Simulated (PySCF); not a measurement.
PySCF was given this input:
```python
from pyscf import gto, scf, dft, tdscf

mol = gto.Mole()
mol.atom = '''
    Si   -1.05826764    0.09678777    0.22000604
    P     1.09945977   -0.07715081   -0.33815421
    H    -1.78664864   -0.87305321   -0.59632582
    H    -1.46920302    1.46352861   -0.09729460
    H    -1.30963320   -0.17191890    1.63805364
    H     1.31318546   -1.27594592    0.31720495
    H     1.57614985    0.65962276    0.73059051
'''
mol.basis = '6-31g'
mol.verbose = 3
mol.build()

mf = dft.RKS(mol)
mf.xc = 'wb97x'
mf.kernel()
td = mf.TDA()
td.nstates = 5
td.kernel()
td.analyze()
```

**Question.** What does this run give for the total energy, excitation energies found, lowest excitation energy found, dipole moment, HOMO energy?

**Answer.** 
| Quantity | Value |
|---|---|
| total energy | -633.7121 Eh |
| excitation energies found | 7.26, 7.60, 8.31, 8.90, 9.11 eV |
| lowest excitation energy found | 7.26 eV |
| dipole moment | 1.65 D |
| HOMO energy | -9.56 eV |
